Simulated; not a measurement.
C₇H₁₃CuO₂S⁻, that is Cu(acac)(SMe2) with one electron more. Charge -1, multiplicity 2. Geometry PBE-D4/def2-SVP, that of the neutral singlet; atoms count from 1.

```xyz
24

Cu    0.155   -0.277   -0.870
O     1.156   -0.891    0.702
C     0.582   -1.030    1.838
C     1.483   -1.512    2.961
C    -0.785   -0.781    2.125
C    -1.779   -0.341    1.212
C    -3.194   -0.137    1.723
O    -1.608   -0.087   -0.031
H     0.963   -1.601    3.932
H     1.914   -2.498    2.688
H     2.340   -0.815    3.068
H    -1.110   -0.952    3.161
H    -3.310   -0.374    2.797
H    -3.891   -0.767    1.133
H    -3.498    0.916    1.548
S     0.810    0.124   -2.880
C     2.477    0.872   -2.751
C    -0.133    1.580   -3.466
H     2.465    1.741   -2.065
H     2.843    1.172   -3.753
H     3.135    0.088   -2.331
H    -0.042    2.420   -2.751
H     0.218    1.887   -4.472
H    -1.190    1.262   -3.518
```

Single mean-field runs in def2-TZVP are fitted with def2-universal-jkfit. The highest occupied level of the charge -1 doublet lies above zero (up to 2.46 eV). By energy differences it is unbound by 0.91 eV (vertical, against the charge 0 singlet, at PBE0-D4/def2-TZVP) and held by the finite basis.

(1) Estimate the Mulliken populations from the PBE0/def2-TZVP orbitals of the program.

(2) Where does the spin sit?

(3) And the Mayer bond orders between heavy atoms (over 0.3)?

Answers

(1) 
```csv
atom,charge (e),spin (α − β),d electrons
Cu1,0.19,0.00,9.83
O2,-0.58,0.12,–
C3,0.36,0.43,–
C4,-0.38,-0.04,–
C5,-0.49,-0.23,–
C6,0.36,0.43,–
C7,-0.37,-0.04,–
O8,-0.58,0.12,–
H9,0.07,0.00,–
H10,0.06,0.04,–
H11,0.06,0.04,–
H12,0.03,0.01,–
H13,0.07,0.00,–
H14,0.06,0.03,–
H15,0.06,0.04,–
S16,-0.03,0.03,–
C17,-0.34,-0.01,–
C18,-0.33,-0.02,–
H19,0.13,0.01,–
H20,0.10,0.01,–
H21,0.15,0.01,–
H22,0.13,0.01,–
H23,0.10,0.01,–
H24,0.15,0.01,–
```
Mulliken values depend strongly on the basis.

(2) Summed by element: Cu 0.00, O 0.24, C 0.53, H 0.20, S 0.03, of 1 unpaired in all. Largest on single atoms: C3 0.43, C6 0.43, C5 -0.23.

(3) Cu1–O2 0.54 (1.96 Å); Cu1–O8 0.54 (1.96 Å); Cu1–S16 0.77 (2.15 Å); O2–C3 1.26 (1.28 Å); C3–C4 1.03 (1.52 Å); C3–C5 1.36 (1.42 Å); C5–C6 1.36 (1.42 Å); C6–C7 1.03 (1.52 Å); C6–O8 1.26 (1.28 Å); S16–C17 0.96 (1.83 Å); S16–C18 0.96 (1.83 Å).
